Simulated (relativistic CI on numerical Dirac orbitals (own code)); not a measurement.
**Pa+: q coefficients and field-shift factors**

Method of calculation: Dirac-Coulomb-Breit CI, separate exchange-only KLI orbitals for each configuration, valence Slater integrals scaled by 0.85, P86 correlation energy added to each configuration, derivatives by finite differences, QED left out (own radial code, finite nucleus).

CI space (outside the closed core [Rn]): 5f2 7s2, 5f2 7s 6d, 5f 7s 6d2, 5f 7s2 6d, 5f2 7s 7p, 5f3 7s, 7s2 6d2, 7s 6d3, 7s 6d2 7p. Double excitations out of closed p, d and f shells are left out; levels of such configurations are missing from the list, as are those of other unlisted configurations, and high levels can miss mixing partners.

With x = (α/α₀)² − 1 an excitation energy changes as ω = ω₀ + qx; K = 2q/ω₀ is the relative enhancement. Terms are leading LS components, so labels can repeat. The field-shift factor is F = δν/δ⟨r²⟩ for the transition from the lowest level.

Lowest level 5f2 7s 6d 5K_5.

```
          Level  ω₀ (cm⁻¹)  q (cm⁻¹)       K  F (GHz/fm²)
5f 7s 6d2 5H°_3     1170.6    -41180   -70.4         45.5
5f 7s 6d2 5I°_4     1250.5    -37890   -60.6           43
 5f2 7s 6d 5K_6     1602.8     741.5   0.925       -0.137
5f 7s 6d2 5H°_4     2496.1    -40240   -32.2           46
 5f2 7s 6d 5G_2     2878.2     698.2   0.485         1.08
5f 7s 6d2 5I°_5     2896.8    -36340   -25.1         41.8
 5f2 7s 6d 5I_4     2935.8      1340   0.913         0.96
 5f2 7s 6d 5G_3     3824.2       990   0.518         1.14
 5f2 7s 6d 5I_5     4049.5      2352    1.16       -0.497
 5f2 7s 6d 5H_3     4237.4     567.9   0.268         1.47
5f 7s 6d2 5H°_5     4331.5    -38690   -17.9         47.1
 5f2 7s 6d 5K_7     4376.6      1988   0.909         2.91
 5f2 7s 6d 3H_5     4664.0      2541    1.09        0.839
 5f2 7s 6d 3H_4     4827.0     -1295  -0.536         10.2
 5f2 7s 6d 3H_6     4855.6      2205   0.908         1.19
 5f2 7s 6d 5H_4     5070.5     -7294   -2.88         29.7
5f 7s 6d2 5I°_6     5259.8    -35450   -13.5         44.2
 5f2 7s 6d 5G_4     5485.6     -7895   -2.88         31.1
5f 7s 6d2 5D°_0     5771.7    -40660   -14.1         47.5
5f 7s2 6d 3H°_4     5792.5    -56510   -19.5           97
5f 7s 6d2 5F°_1     5958.6    -31170   -10.5         36.1
 5f2 7s 6d 1H_5     6047.2      3562    1.18        0.136
5f 7s 6d2 5D°_1     6288.4    -38720   -12.3         45.9
```

Correlation outside the listed configurations is missing or only estimated: errors of thousands of cm⁻¹ between configurations and terms are usual at this charge. Rates and lifetimes follow the computed energies and can be off by large factors. The fine structure of a lone outer electron comes out too small, for d and f at times inverted, and misplaced configurations move strength between like terms. The computed lowest level isn't the tabulated ground level, which NIST ASD gives as 5f2 7s2 3H4.
